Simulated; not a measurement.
Md3+, 98 electrons, occupied as [Xe] 4f14 5d10 5f12 6s1 6p6 7p1 (not the ground configuration). Method: scalar-relativistic Kohn-Sham, LDA (Slater exchange, Perdew-Wang correlation), spin-unpolarised, spherical densities, finite nucleus; Fermi nuclear charge, rms radius 5.89 fm (estimated from 0.836 A^(1/3) + 0.57 fm); computed with a radial shooting solver on a logarithmic mesh with Libxc functionals.

Unscreened Slater integrals over Kohn-Sham orbitals (hartree).

| integral | value |
|---|---|
| F0(7p,7p) | 0.25631 |
| F2(7p,7p) | 0.14266 |
| F0(7p,5f) | 0.32948 |
| F2(7p,5f) | 0.062460 |
| G2(7p,5f) | 0.016802 |
| G4(7p,5f) | 0.015237 |
| F0(7p,6p) | 0.31692 |
| F2(7p,6p) | 0.089807 |
| G0(7p,6p) | 0.016456 |
| G2(7p,6p) | 0.023424 |
| F0(7p,6s) | 0.32464 |
| G1(7p,6s) | 0.030827 |
| F0(5f,5f) | 0.89957 |
| F2(5f,5f) | 0.44873 |
| F4(5f,5f) | 0.29402 |
| F6(5f,5f) | 0.21630 |
| F0(5f,6p) | 0.68922 |
| F2(5f,6p) | 0.29667 |
| G2(5f,6p) | 0.18099 |
| G4(5f,6p) | 0.13603 |
| F0(5f,6s) | 0.80089 |
| G3(5f,6s) | 0.24099 |
| F0(6p,6p) | 0.60212 |
| F2(6p,6p) | 0.33062 |
| F0(6p,6s) | 0.65930 |
| G1(6p,6s) | 0.40288 |
| F0(6s,6s) | 0.74635 |

Derived for the open shells (J is the average intra-shell exchange parameter used in DFT+U). 5f: F4/F2 = 0.655, F6/F2 = 0.482, J = (286 F2 + 195 F4 + 250 F6)/6435 = 0.03726 hartree. 7p: J = F2/5 = 0.02853 hartree.

Run time: the calculation behind this needed 0.25 s on one thread (processor not recorded).
